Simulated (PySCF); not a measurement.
BeCl2, singlet, geometry from GFN2-xTB (such geometries of metal compounds can be far from the true shape). Base run: PBE0/STO-3G (PySCF).

Geometry (Å):
```xyz
3

Be     0.0000     0.0000     0.0000
Cl     0.0000     0.0000     1.7630
Cl     0.0000     0.0000    -1.7630
```
All else is at PySCF's defaults.
Base energy -924.80187 Eh.

The base run was repeated with changes; each row names its change, and settings that it needs were set with it.

```
change                                                           ΔE vs base (eV)  <S^2>  SCF cycles
---------------------------------------------------------------  ---------------  -----  ----------
base                                                                        0.00  0.000           6
charge = 0; multiplicity = 3                                                7.95  2.002          10
charge = 1; multiplicity = 4                                               19.77  3.754           9
charge = 1; multiplicity = 4; reference = restricted open-shell            19.80  3.750          13
charge = 0; multiplicity = 5                                               17.91  6.004           6
charge = 1; multiplicity = 2                                               11.22  0.761           7
charge = -1; multiplicity = 2                                               4.60  0.754           7
charge = 2; multiplicity = 1                                               31.89  0.000           6
charge = 0; multiplicity = 3; reference = restricted open-shell             7.96  2.000           8
reference = unrestricted                                                    0.00  0.000           7
```

Open shells are given as the SCF converged; they aren't shown to be the lowest states, and a large step between rows can be another state.

All states are at the same geometry, so the differences are vertical. Another spin state of an ion may lie lower. Anions depend strongly on diffuse functions, and one that lies above the neutral species isn't bound at this level. A row whose <S^2> is well above S(S+1) is a mixture of spin states.
